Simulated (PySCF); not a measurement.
CH6Cl2GeSi.
Cartesian coordinates in Å at the PBE0-D3(BJ)/def2-SVP level; atoms count from 1:
```xyz
11
CH6Cl2GeSi angstrom
Cl    -1.6208    0.3320   -1.9265
C     -1.6977    0.1919   -0.1498
Cl    -1.6732    1.7920    0.6380
Si    -0.2057   -0.8370    0.4642
Ge     1.7970    0.3027   -0.1322
H     -2.6685   -0.2622    0.0890
H     -0.3362   -0.9852    1.9455
H     -0.2918   -2.1853   -0.1741
H      1.8909    0.4543   -1.6581
H      3.0044   -0.5182    0.3593
H      1.8379    1.6887    0.5290
```

Jobs on this species (11 atoms, 92 electrons) with PySCF (density fitting). Hardware of each: one thread, Arm Neoverse V2 (aarch64), no GPU, on a shared host. The host was shared with other jobs, so the times are rough. Peak memory is the resident size of the whole Python process, interpreter and libraries included.

```csv
level and settings,work,basis functions,SCF cycles,wall time,peak memory
"delta-SCF UKS B3LYP, pcX-2 on the ionised atom, pcseg-1 elsewhere, spin-free X2C","ΔSCF core ionisation, 5 holes",167,?,?,?
"delta-SCF UKS HF, pcX-2 on the ionised atom, pcseg-1 elsewhere, spin-free X2C","ΔSCF core ionisation, 5 holes",167,62,43 s,0.65 GiB
"delta-SCF UKS SCAN, pcX-2 on the ionised atom, pcseg-1 elsewhere, spin-free X2C","ΔSCF core ionisation, 5 holes",167,70,34 s,0.54 GiB
"delta-SCF UKS SCAN, def2-TZVP on the ionised atom, pcseg-1 elsewhere, spin-free X2C","ΔSCF core ionisation, 5 holes",144,69,35 s,0.55 GiB
"PBE0-D3(BJ)/def2-SVP, grid level 1",geometry optimisation from a GFN2-xTB start shaken at random,130,31,44 s,0.52 GiB
"delta-SCF UKS SCAN, pcX-2 on the ionised atom, pcseg-1 elsewhere, non-relativistic","ΔSCF core ionisation, 5 holes",167,70,36 s,0.55 GiB
"delta-SCF UKS PBE, pcX-2 on the ionised atom, pcseg-1 elsewhere, spin-free X2C","ΔSCF core ionisation, 5 holes",167,68,21 s,0.54 GiB
"delta-SCF UKS PBE0, pcX-2 on the ionised atom, pcseg-1 elsewhere, spin-free X2C","ΔSCF core ionisation, 5 holes",167,62,54 s,0.66 GiB
"delta-SCF UKS SCAN, pcX-1 on the ionised atom, pcseg-1 elsewhere, spin-free X2C","ΔSCF core ionisation, 5 holes",147,68,31 s,0.55 GiB
```

Q: Fill in the missing figures.

A: 
- delta-SCF UKS B3LYP, pcX-2 on the ionised atom, pcseg-1 elsewhere, spin-free X2C; ΔSCF core ionisation, 5 holes: 59 s, 0.66 GiB, 64 SCF cycles

Q: What do all jobs in the table cost together?

A: About 6.0 min; the longest takes about 17 % of that, and about 2.8 times as long as the shortest.
